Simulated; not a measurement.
Calculated with an electronic-structure code (gas phase, PBE0-D4/def2-TZVP geometries, no zero-point term in ΔE). CCSD(T)/CBS adds triple-zeta CCSD(T) − MP2 to the extrapolated MP2 energy (def2 sets, frozen cores). DFT in def2-TZVPP. B3LYP here is the variant with VWN-RPA as its local correlation; programs differ in this. Each species was taken in one conformer, which may not be the lowest.

`CB(C)[SiH3]` + `CC(N)O` → `CNC(C)O` + `CB[SiH3]`  (substitution at a C–B bond)

| level | ΔE (kJ/mol) | difference from CCSD(T)/CBS |
| --- | --- | --- |
| PBE-D4 | 87.1 | 2.6 |
| r2SCAN-D4 | 88.2 | 3.7 |
| PBE0-D4 | 86.2 | 1.7 |
| B3LYP-D4 | 83.8 | -0.7 |
| ωB97X-V | 81.1 | -3.4 |
| ωB97M-V | 85.2 | 0.7 |
| B2PLYP | 83.8 | -0.7 |
| PBE | 87.0 | 2.5 |
| r2SCAN | 88.2 | 3.7 |
| PBE0 | 86.0 | 1.5 |
| B3LYP | 83.5 | -1.0 |
| HF/def2-TZVPP | 75.0 | -9.5 |
| MP2/def2-TZVPP | 85.4 | 0.9 |
| SCS-MP2/def2-TZVPP | 80.3 | -4.2 |
| CCSD/def2-TZVPP | 80.8 | -3.7 |
| CCSD(T)/def2-TZVPP | 81.4 | -3.1 |
| HF/def2-QZVPP | 75.0 | -9.5 |
| MP2/def2-QZVPP | 87.1 | 2.6 |
| SCS-MP2/def2-QZVPP | 82.1 | -2.4 |
| HF/CBS(def2) | 75.0 | -9.5 |
| MP2/CBS(def2) | 88.4 | 3.9 |
| CCSD/CBS(def2) | 83.9 | -0.6 |
| CCSD(T)/CBS | 84.5 | 0 |

Largest T1 diagnostic among the species: 0.012.

In def2-TZVPP, CCSD(T) changes the Hartree–Fock value by +6.4 kJ/mol (the triples alone add +0.6 kJ/mol) and MP2 changes it by +10.3 kJ/mol.

CCSD(T)/CBS has its own doubt, a few kJ/mol and more with outer-core shells, so smaller differences from it don't rank the levels.

Wall-clock times of runs on species here (10 to 14 atoms): PBE-D4/def2-TZVPP single point (4 runs), 1.9 to 2.8 s each; r2SCAN-D4/def2-TZVPP single point (4 runs), 3.5 to 6 s each; PBE0-D4/def2-TZVP relaxation (4 runs), 19 to 44 s each; CCSD(T)/def2-TZVPP single point (4 runs), 52 s to 3.8 min each. They ran on 2 to 4 threads of Arm Neoverse V2 (where recorded). Some hosts were shared, so the times are rough. The program was a development build.
